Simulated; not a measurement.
Program: an electronic-structure code. Geometries: PBE0-D4/def2-TZVP. ΔE: electronic, gas phase. CCSD(T)/CBS adds triple-zeta CCSD(T) − MP2 to the extrapolated MP2 energy (def2 sets, frozen cores). This one scheme is used for every species. Functionals use def2-TZVPP. B3LYP here is the variant with VWN-RPA as its local correlation; programs differ in this. For Ge outer-core shells are correlated without core-valence functions, which leaves a few kJ/mol of doubt a bond. Scalar relativity is left out up to krypton. One conformer a species, not always the lowest.

`C[S][GeH2][SiH3]` + `CB(N)O` → `CNB(C)O` + `[SiH3][GeH2][SH]`  (substitution at a C–S bond)

`C[S][GeH2][SiH3]`:

Z-matrix (Å, degrees):
```
C
S 1 1.813
H 1 1.090 2 111.7
H 1 1.090 2 106.6 3 -118.5
H 1 1.090 2 111.2 3 123.1
Ge 2 2.222 1 99.5 3 -61.9
Si 6 2.384 2 109.9 1 66.9
H 6 1.544 2 108.7 1 -55.3
H 6 1.537 2 105.4 1 -172.4
H 7 1.485 6 109.4 2 66.2
H 7 1.488 6 110.9 2 -173.1
H 7 1.487 6 109.6 2 -53.3
```

`CB(N)O`:

Cartesian coordinates in Å:
```
C 0.925 -0.725 0.259
B -0.205 0.266 -0.225
N -1.366 0.498 0.529
O -0.102 0.952 -1.417
H 1.883 -0.205 0.361
H 0.706 -1.197 1.219
H 1.082 -1.526 -0.471
H -2.086 1.129 0.223
H -1.545 0.054 1.409
H 0.708 0.754 -1.888
```

`CNB(C)O`:

Z-matrix (Å, degrees):
```
C
N 1 1.440
H 1 1.095 2 112.1
H 1 1.095 2 112.1 3 121.7
H 1 1.092 2 110.7 3 -119.1
B 2 1.411 1 128.9 3 119.4
H 2 1.006 1 114.0 3 -60.7
O 6 1.377 2 122.5 1 -0.1
C 6 1.574 2 120.7 1 179.9
H 8 0.959 6 114.4 2 0.1
H 9 1.094 6 110.5 2 122.7
H 9 1.093 6 113.7 2 1.2
H 9 1.094 6 110.4 2 -120.1
```

`[SiH3][GeH2][SH]`:

```xyz
9

Si    0.271    1.201    1.013
Ge   -0.078   -0.846   -0.146
S    -0.461   -0.292   -2.275
H     1.430    1.918    0.424
H     0.546    0.911    2.445
H    -0.944    2.049    0.907
H    -1.292   -1.620    0.404
H     1.155   -1.766   -0.074
H    -0.626   -1.555   -2.699
```

| level | ΔE (kJ/mol) | difference from CCSD(T)/CBS |
| --- | --- | --- |
| PBE-D4 | 29.9 | -0.5 |
| r2SCAN-D4 | 30.2 | -0.2 |
| PBE0-D4 | 29.0 | -1.4 |
| B3LYP-D4 | 28.1 | -2.3 |
| ωB97X-V | 26.8 | -3.6 |
| ωB97M-V | 28.7 | -1.7 |
| B2PLYP | 27.2 | -3.2 |
| PBE | 28.0 | -2.4 |
| r2SCAN | 29.7 | -0.7 |
| PBE0 | 27.2 | -3.2 |
| B3LYP | 24.9 | -5.5 |
| HF/def2-TZVPP | 21.7 | -8.7 |
| MP2/def2-TZVPP | 31.2 | 0.8 |
| SCS-MP2/def2-TZVPP | 28.2 | -2.2 |
| CCSD/def2-TZVPP | 24.7 | -5.7 |
| CCSD(T)/def2-TZVPP | 26.2 | -4.2 |
| HF/def2-QZVPP | 21.5 | -8.9 |
| MP2/def2-QZVPP | 33.6 | 3.2 |
| SCS-MP2/def2-QZVPP | 30.4 | 0.0 |
| HF/CBS(def2) | 21.5 | -8.9 |
| MP2/CBS(def2) | 35.4 | 5.0 |
| CCSD/CBS(def2) | 28.9 | -1.5 |
| CCSD(T)/CBS | 30.4 | 0 |

Largest T1 diagnostic among the species: 0.012.

In def2-TZVPP, CCSD(T) changes the Hartree–Fock value by +4.4 kJ/mol (the triples alone add +1.5 kJ/mol) and MP2 changes it by +9.5 kJ/mol. The D4 term adds +3.2 kJ/mol with B3LYP and +1.8 kJ/mol with PBE0; it sums over pairs of atoms, weighted by their polarisabilities, and B3LYP, whose exchange is more repulsive, gets the larger term.

CCSD(T)/CBS has its own doubt, a few kJ/mol and more with outer-core shells, so smaller differences from it don't rank the levels.

Wall times of runs on species here (9 to 13 atoms): PBE-D4/def2-TZVPP single point (4 runs), 2 to 3.6 s each on 2 to 4 threads; r2SCAN-D4/def2-TZVPP single point (4 runs), 3.8 to 6.5 s each on 2 to 4 threads; wB97X-V/def2-TZVPP single point (4 runs), 7 to 12 s each on 2 to 4 threads; MP2/def2-QZVPP single point (3 runs), 28 to 37 s each on 2 to 4 threads; CCSD(T)/def2-QZVPP single point, 39 s on one NVIDIA H100 GPU, with 2 threads; PBE0-D4/def2-TZVP vibrational analysis (2 runs), 2.7 to 2.8 min each on 2 threads. They ran on various Intel Xeon processors (where recorded). Some hosts and some GPUs were shared, so the times are rough. The program was a development build.
